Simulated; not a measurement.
Reactions of `[CH3][Mg][CH3]`.

Gas-phase electronic energies from the program, PBE0-D4/def2-TZVP geometries. CCSD(T)/CBS is the MP2 limit (def2-TZVPP, def2-QZVPP) plus CCSD(T) − MP2 in def2-TZVPP, frozen cores. This one scheme is used for every species, atoms too. No spin–orbit coupling; open shells (•) take unrestricted orbitals. Spin–orbit coupling would lower the free atoms: a little for C. Bonds to Mg are less sure, by a few kJ/mol each and by 10 to 20 or more in all where they break to atoms, as the def2 sets lack core-valence functions. Each species was taken in one conformer, which may not be the lowest.

(1) Order these by ΔE at CCSD(T)/CBS, lowest first. (An estimate is asked.)
A. `[CH3][Mg][CH3]` + NH₃ → `[CH3][Mg][NH2]` + CH₄
B. `[CH3][Mg][CH3]` → `[CH3]`• + `[CH3][Mg]`•
C. `[CH3][Mg][CH3]` → 2 C• + 6 H• + Mg (atom)
D. `[CH3][Mg][CH3]` + H₂ → `[CH3][MgH]` + CH₄
E. `[CH3][Mg][CH3]` + HCl → `[CH3][Mg][Cl]` + CH₄
F. `[CH3][Mg][CH3]` + `[OH][Mg][SH]` → `C[S][Mg][OH]` + `[CH3][MgH]`
G. `[CH3][Mg][CH3]` + H₂O → `[CH3][Mg][OH]` + CH₄
H. `[CH3][Mg][CH3]` → `[CH2]` (triplet) + `[CH3][MgH]`

Largest T1 diagnostic: 0.011, for `[CH3][Mg]`•.

Answers

(1) E (-54.1 kcal/mol), G (-34.0 kcal/mol), A (-18.3 kcal/mol), D (-7.8 kcal/mol), F (+16.2 kcal/mol), B (+70.7 kcal/mol), H (+112.4 kcal/mol), C (+712.3 kcal/mol).

Wall times of runs on species here (2 to 9 atoms): PBE0-D4/def2-TZVPP single point (15 runs), 0.05 to 2.8 s each; PBE0-D4/def2-TZVP vibrational analysis (15 runs), 0.15 to 98 s each. They ran on 2 to 4 threads of various AMD EPYC, Arm Neoverse and Intel Xeon processors (where recorded). Some hosts were shared with other jobs. The program was a development build.
